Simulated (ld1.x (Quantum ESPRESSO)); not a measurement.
# Scattering properties, PAW potential for Am (Z = 95)

* Element: Am
* Generator: ld1.x (Quantum ESPRESSO) 7.5
* Type: PAW
* Functional: PBE
* Relativity: fully relativistic
* Frozen core: [Xe] 4f14 5d10 5f6
* Valence charge: 11
* Reference configuration: 6s2 6p6 6d1 7s2 7p0
* Partial waves: 6s (bound): rcut 1.85, rcutus 2.50 bohr; 7s (bound): rcut 1.85, rcutus 2.50 bohr; 6p (bound): rcut 2.80, rcutus 3.10 bohr; 7p (bound, empty): rcut 2.80, rcutus 3.10 bohr; 6d (bound): rcut 2.36, rcutus 2.50 bohr; 6d channel at 0.6 Ry: rcut 2.36, rcutus 2.50 bohr
* Local potential: all-electron potential smoothed inside 2.85 bohr (lloc = -2)
* Core correction: Bessel-smoothed model core, default radius (core density twice the valence density)
* Augmentation charge: BESSEL, radius 2.05 bohr

Open shells are filled in proportion to 2j + 1 (rel_dist='average').

The phase is arctan(r·u′/u) with u = r·R(r), unwrapped; energies in Ry, scanned from -6 to 5 Ry. A pole is an energy at which the radial function vanishes at the test radius. The pseudo phase is shifted by a multiple of π to meet the all-electron one at the reference energy, and phase errors are pseudo minus all-electron; the curves can meet again beyond the range given. Levels narrower than the energy grid can be missing from the lists of poles.

| channel | radius (bohr) | reference energy (Ry) | poles, all-electron | poles, pseudo | unbroken range about the reference energy with phases within 0.05 rad | phase error 1 Ry above the reference energy (rad) |
| --- | --- | --- | --- | --- | --- | --- |
| s | 3.37 | -0.33 | -3.94, 1.25 | -3.94, 1.25 | below 3.6 | -0.000 |
| p1/2 | 3.37 | -0.12 | -2.44, 2.13 | -2.44, 2.25 | below 3.6 | +0.009 |
| p3/2 | 3.37 | -0.07 | -1.56, 2.90 | -1.56, 2.68 | below 3.6 | -0.021 |
| d3/2 | 3.37 | -0.18 | 0.37, 4.78 | 0.37, 4.92 | the whole range | +0.000 |
| d5/2 | 3.37 | -0.14 | 0.49, 4.99 | 0.49 | the whole range | -0.000 |

The ghost test of this file was not conclusive.

Phases in the d3/2 channel:

```csv
E (Ry),all-electron,pseudo
-6.00,1.448,1.448
-5.74,1.445,1.445
-5.48,1.442,1.442
-5.22,1.438,1.438
-4.96,1.435,1.435
-4.70,1.431,1.431
-4.44,1.427,1.427
-4.18,1.422,1.422
-3.92,1.417,1.417
-3.66,1.411,1.411
-3.40,1.404,1.405
-3.14,1.397,1.397
-2.88,1.388,1.389
-2.62,1.378,1.378
-2.36,1.366,1.367
-2.10,1.352,1.352
-1.84,1.333,1.333
-1.58,1.309,1.309
-1.32,1.274,1.274
-1.06,1.220,1.220
-0.80,1.121,1.121
-0.54,0.869,0.869
-0.28,-0.191,-0.191
-0.02,-1.249,-1.249
0.24,-1.508,-1.508
0.50,-1.619,-1.619
0.76,-1.694,-1.694
1.02,-1.760,-1.760
1.28,-1.836,-1.836
1.54,-1.943,-1.943
1.80,-2.131,-2.129
2.06,-2.554,-2.545
2.32,-3.426,-3.405
2.58,-4.071,-4.057
2.84,-4.338,-4.328
3.10,-4.467,-4.459
3.36,-4.542,-4.536
3.62,-4.593,-4.587
3.88,-4.630,-4.623
4.14,-4.659,-4.652
4.40,-4.683,-4.675
4.66,-4.703,-4.695
4.92,-4.722,-4.712
```

Time and hardware: the run behind this took 3 s (wall time) on one thread (processor not recorded).
